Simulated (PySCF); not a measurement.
cyclopentadiene (C5H6), singlet, geometry from GFN2-xTB. Base run: CAMB3LYP/6-31G, polarisability in PySCF.

The PySCF input:
```python
from pyscf import gto, scf, dft
from pyscf.prop import polarizability

mol = gto.Mole()
mol.atom = '''
    C    -0.95666405    0.73882514   -0.18355562
    C     0.31829944    1.14612226   -0.14533637
    C     1.20801781   -0.02806340    0.09759991
    C     0.23763503   -1.15903715    0.19025223
    C    -1.00677532   -0.69321258    0.02492260
    H    -1.82611443    1.35186730   -0.34171327
    H     0.69026938    2.14712785   -0.26500233
    H     1.78876198    0.08526654    1.01565537
    H     1.92268715   -0.17148703   -0.71579463
    H     0.53900127   -2.17568497    0.36431933
    H    -1.91768276   -1.26489533    0.03923901
'''
mol.basis = '6-31g'
mol.verbose = 4
mol.build()

mf = dft.RKS(mol)
mf.xc = 'camb3lyp'
mf.kernel()
alpha = mf.Polarizability().polarizability()[2, 2]
print('alpha_zz =', alpha)
```

Variants of this job, named by their change:

```csv
change,alpha_zz (bohr³),basis functions,core-seconds (rough)
base,23.61,57,30
functional = hf,23.47,57,1.0
finite field (a.u.) = 0.05; conv_tol = 1e-11,23.65,57,40
basis = 6-31G*,24.76,82,50
functional = pbe0,23.87,57,10
functional = pbe,24.11,57,10
basis = cc-pVDZ,27.49,100,70
basis = def2-SVP,29.16,100,50
finite field (a.u.) = 0.001; conv_tol = 1e-11,23.61,57,30
finite field (a.u.) = 0.02; conv_tol = 1e-11,23.62,57,40
finite field (a.u.) = 0.001; conv_tol = 1e-6,23.46,57,20
"functional = lda,vwn",24.23,57,10
```

Finite-field rows take the second difference of the energy in a field along z; a small field with loose convergence shows SCF noise divided by the square of the field, and a large one adds hyperpolarisability.
